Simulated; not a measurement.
Reactions of `OB[SiH2][AlH2]`.

Isolated molecules relaxed with PBE0-D4/def2-TZVP; ΔE leaves out vibrations. CCSD(T)/CBS adds triple-zeta CCSD(T) − MP2 to the extrapolated MP2 energy (def2 sets, frozen cores). This one scheme is used for every species. Double bonds are as drawn, so ΔE can hold a change between cis and trans. One conformer a species, not always the lowest. Close contacts that the SMILES don't draw, and that count in the energies: S···Al 2.53 Å in `F[SiH]([AlH2])S`; S···Al 2.54 Å in `[AlH2][O]CS`; H···Al 1.95 Å in `CB[NH][AlH2]`.

Q: Order these by ΔE at CCSD(T)/CBS, lowest first. (Estimate.)
A. `OB[SiH2][AlH2]` + `F/C=C/F` → `F/C=[C](\F)[AlH2]` + `OB[SiH3]`
B. `OB[SiH2][AlH2]` + H₂S → `[AlH2][SiH2]S` + `BO`
C. `OB[SiH2][AlH2]` + `C=CCCl` → `OBCCl` + `C=C[SiH2][AlH2]`
D. `OB[SiH2][AlH2]` + `CBNC` → `CB[NH][AlH2]` + `C[SiH2]BO`
E. `OB[SiH2][AlH2]` + `COCS` → `[AlH2][O]CS` + `C[SiH2]BO`
F. `OB[SiH2][AlH2]` + `CCC(C)F` → `CC[CH](F)[AlH2]` + `C[SiH2]BO`
G. `OB[SiH2][AlH2]` + `[AlH2][SiH2]C[SiH3]` → `[AlH2][SiH2]BC[SiH3]` + `O[SiH2][AlH2]`
H. `OB[SiH2][AlH2]` + `F[SiH2][SiH](F)S` → `OB[SiH2][SiH2]F` + `F[SiH]([AlH2])S`

A: E (-53.0 kcal/mol), D (-32.8 kcal/mol), B (-16.6 kcal/mol), C (-13.1 kcal/mol), A (-2.9 kcal/mol), H (-0.6 kcal/mol), F (+6.2 kcal/mol), G (+11.2 kcal/mol).

Largest T1 diagnostic: 0.015, for `OB[SiH2][AlH2]`.

Wall times of runs on species here (3 to 15 atoms): PBE0-D4/def2-TZVP relaxation (23 runs), 0.6 s to 2.1 min each; PBE0-D4/def2-TZVP vibrational analysis (18 runs), 2.9 s to 3.9 min each. They ran on 2 to 4 threads of various AMD EPYC, Arm Neoverse and Intel Xeon processors (where recorded). Some hosts were shared, so the times are rough. The program was a development build.
